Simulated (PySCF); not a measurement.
Compound: C6H8NP.
SMILES with atom numbers: `[CH3:1][c:2]1[cH:3][n:4][p:5][c:6]([CH3:7])[cH:8]1` (hydrogens: H9, H10, H11 on C1; H12 on C3; H13, H14, H15 on C7; H16 on C8)

Method: PBE0-D3(BJ)/def2-SVP geometry optimisation, gas phase in PySCF 2.14.0.

Problem. What internal coordinates does the optimisation give?

Solution. 
| bond | length (Å) | order |
| --- | --- | --- |
| C1–C2 | 1.500 | single |
| C2–C3 | 1.409 | aromatic |
| C3–N4 | 1.316 | aromatic |
| N4–P5 | 1.650 | aromatic |
| P5–C6 | 1.746 | aromatic |
| C6–C7 | 1.502 | single |
| C6–C8 | 1.399 | aromatic |
| C2–C8 | 1.396 | aromatic |
| C1–H9, C1–H10, C1–H11 | 1.101 | single |
| C3–H12 | 1.102 | single |
| C7–H13, C7–H14, C7–H15 | 1.102 | single |
| C8–H16 | 1.099 | single |

Bonds in one row agree within 0.01 Å and their mean is given. Orders are formal, as drawn. A selection of angles:
| angle | degrees |
| --- | --- |
| C1–C2–C3 | 119.8 |
| C1–C2–C8 | 120.6 |
| C3–C2–C8 | 119.6 |
| C2–C3–N4 | 126.1 |
| C3–N4–P5 | 125.1 |
| N4–P5–C6 | 103.8 |
| P5–C6–C7 | 119.3 |
| P5–C6–C8 | 120.6 |
| C7–C6–C8 | 120.1 |
| C2–C8–C6 | 124.7 |

The 6-membered ring C2–C3–N4–P5–C6–C8 has internal angles of 103.8° to 126.1°; it is planar, 0.00 Å rms from its mean plane, widest ring torsion 1°. The C–C distances run from 1.396 Å (C2–C8, aromatic) to 1.502 Å (C6–C7, drawn single), a spread of 0.106 Å. The 8 heavy atoms lie in one plane (0.008 Å rms). Of the pairs four or more bonds apart, H11···H12 is among the closest relative to their van der Waals radii: 2.39 Å, 100 % of the sum of Bondi's values.

No PBE0-D3(BJ)/def2-SVP frequencies stand behind this structure, so it isn't proved a minimum.

Time and hardware: the PBE0-D3(BJ)/def2-SVP geometry optimisation behind this (16 atoms in its input) needed 2 min on one thread (processor not recorded).
